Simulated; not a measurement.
Reactions of FH3O2SZr, SMILES `[OH][Zr]([OH])([F])[SH]`.

Isolated molecules relaxed with PBE0-D4/def2-TZVP; ΔE leaves out vibrations. CCSD(T)/CBS adds triple-zeta CCSD(T) − MP2 to the extrapolated MP2 energy (def2 sets, frozen cores). This one scheme is used for every species. def2 core potentials past Kr. For Se, Zr outer-core shells are correlated without core-valence functions, which leaves a few kJ/mol of doubt a bond. Scalar relativity is left out up to krypton. One conformer a species, not always the lowest.

**Question.** Order these by ΔE at CCSD(T)/CBS, lowest first. (An estimate is asked.)
A. `[OH][Zr]([OH])([F])[SH]` + HCl → `[OH][Zr]([OH])([SH])[Cl]` + H–F
B. `[OH][Zr]([OH])([F])[SH]` + `C#C` → `C#[C][Zr]([OH])([OH])[F]` + H₂S
C. `[OH][Zr]([OH])([F])[SH]` + HCl → `[OH][Zr]([F])([SH])[Cl]` + H₂O
D. `[OH][Zr]([OH])([F])[SH]` + H–F → `[OH][Zr]([OH])([F])[F]` + H₂S
E. `[OH][Zr]([OH])([F])[SH]` + `NC([SiH3])[SeH]` → `[OH][Zr]([OH])([F])[SeH]` + `NC([SiH3])S`
F. `[OH][Zr]([OH])([F])[SH]` + H₂S → `[OH][Zr]([OH])([SH])[SH]` + H–F
G. `[OH][Zr]([OH])([F])[SH]` + CH₃OH → `C[O][Zr]([OH])([OH])[SH]` + H–F
H. `[OH][Zr]([OH])([F])[SH]` + H₂O → `[OH][Zr]([OH])([OH])[SH]` + H–F

**Answer.** D (-78.6 kJ/mol), C (-34.3 kJ/mol), E (-12.6 kJ/mol), A (+5.9 kJ/mol), G (+33.8 kJ/mol), H (+49.0 kJ/mol), B (+63.6 kJ/mol), F (+73.5 kJ/mol).

Largest T1 diagnostic: 0.017, for `[OH][Zr]([OH])([SH])[SH]`.

Wall times of runs on species here: PBE0-D4/def2-TZVP vibrational analysis (12 runs), 0.8 s to 3.4 min each. They ran on 2 to 4 threads of Arm Neoverse V1 or Intel Xeon 6975P-C (where recorded), plus one NVIDIA H100 GPU for one of the runs. Some shared hosts and GPUs; development build.
